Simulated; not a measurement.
The numbers below are computed, except where a source is named.
The calcium ion Ca3+, configuration [Ne] 3s2 3p5. Level of theory: scalar-relativistic Kohn-Sham, PBE, spin-polarised, spherical densities, point nucleus; open shells are filled with parallel spins first (a radial shooting solver on a logarithmic mesh with Libxc functionals).

Unscreened Slater integrals over Kohn-Sham orbitals (eV). They are taken over the spin-up orbitals. Empty in this configuration: 3d.

integral    value
F0(3p,3p)  20.409
F2(3p,3p)  10.341
F0(3p,3s)  21.081
G1(3p,3s)  14.082
F0(3p,2p)  27.644
F2(3p,2p)  5.2873
G0(3p,2p)  2.1059
G2(3p,2p)  2.1617
F0(3p,3d)  18.630
F2(3p,3d)  9.0319
G1(3p,3d)  11.287
G3(3p,3d)  6.8642
F0(3s,3s)  21.831
F0(3s,2p)  28.947
G1(3s,2p)  2.3454
F0(3s,3d)  19.182
G2(3s,3d)  8.6218
F0(2p,2p)  76.078
F2(2p,2p)  35.553
F0(2p,3d)  23.574
F2(2p,3d)  3.9493
G1(2p,3d)  2.6528
G3(2p,3d)  1.4975
F0(3d,3d)  17.250
F2(3d,3d)  8.2685
F4(3d,3d)  5.2060

Derived for the open shells (J is the average intra-shell exchange parameter used in DFT+U). 3p: J = F2/5 = 2.068 eV.

Time and hardware: the calculation behind this took 0.13 s of wall time on one thread (processor not recorded).
